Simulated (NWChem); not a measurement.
System: CH₈GaP; SMILES of its parts P.[CH3][GaH2]

Here is an NWChem input.

```
start job
memory heap 200 mb stack 900 mb global 1100 mb
geometry units angstroms noautoz
  Ga    -0.601979     0.674425     0.015428
  H     -1.432215     0.610378     1.372244
  H     -1.408406     0.550972    -1.351744
  C      1.190166     1.557805     0.013022
  H      1.039912     2.657996     0.009772
  H      1.783708     1.302696    -0.887782
  H      1.782966     1.308971     0.916137
  P      0.117174    -1.789150     0.074897
  H      0.897083    -2.286566     1.167913
  H      0.918554    -2.333175    -0.979679
  H     -0.886855    -2.808470     0.086903
end
basis spherical
  * library 6-31g*
end
dft
  xc mn15-l
  iterations 150
  mulliken
end
task dft energy
```

Structure relaxed at the PBE-D3(BJ)/def2-SVP level.

What results follow from this input? (MN15-L/6-31G* (spherical d).) Quantities: energy (Ha); highest occupied level (eV); orbital gap (eV); dipole (D).


```json
{
 "energy (Ha)": "-2308.67",
 "highest occupied level (eV)": "-6.56",
 "orbital gap (eV)": "5.98",
 "dipole (D)": "3.80"
}
```
